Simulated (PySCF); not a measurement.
**Two-component Hartree-Fock for Cm(86+) (curium, charge +86)**

Start: [Ne]. Calculated with PySCF 2.14 in an uncontracted even-tempered set (16 s from 86 bohr⁻², ratio 2.4; 14 p from 110 bohr⁻², ratio 2.4; 5 d from 380 bohr⁻², ratio 2.6; 4 f from 570 bohr⁻², ratio 2.6): generalised Hartree-Fock with the X2C-1e Hamiltonian and a Gaussian nucleus; one run each with spin-orbit coupling (SO) switched off, then screened by Boettger's factors.

| spinor shell | electrons | ε, spin-free (eV) | ε, screened SO (eV) | weight of nominal j (screened SO) | rms radius, screened SO (bohr) |
| --- | --- | --- | --- | --- | --- |
| 1s1/2 | 2 | -138369.9 | -138293.0 | 1.000 | 0.0143 |
| 2s1/2 | 2 | -33415.8 | -33396.3 | 1.000 | 0.0571 |
| 2p1/2 | 2 | -29017.7 | -32661.3 | 1.000 | 0.0475 |

**Question.** Where does 2p3/2 lie, and what is the 2p spin-orbit splitting (screened SO)?

**Answer.** At -27779.3 eV, 4882.0 eV above 2p1/2.

```json
{"quantity": "E (hartree)", "spin-free": "-19985.82897", "screened SO": "-20074.42904"}
{"quantity": "M_J", "spin-free": "0", "screened SO": "0"}
{"quantity": "⟨J²⟩", "spin-free": "0.000", "screened SO": "0.000"}
{"quantity": "⟨L²⟩", "spin-free": "0.000", "screened SO": "0.119"}
{"quantity": "⟨S²⟩", "spin-free": "0.000", "screened SO": "0.119"}
```

Breit and QED terms are absent; they matter most for the inner s and p1/2 levels.

Densities and radii are taken from the X2C orbitals without a picture-change correction, which distorts them close to the nucleus.

Without spin-orbit coupling the j labels of p, d and f shells carry no meaning; the spin-free column gives the mean over the occupied spinors of each nl shell.
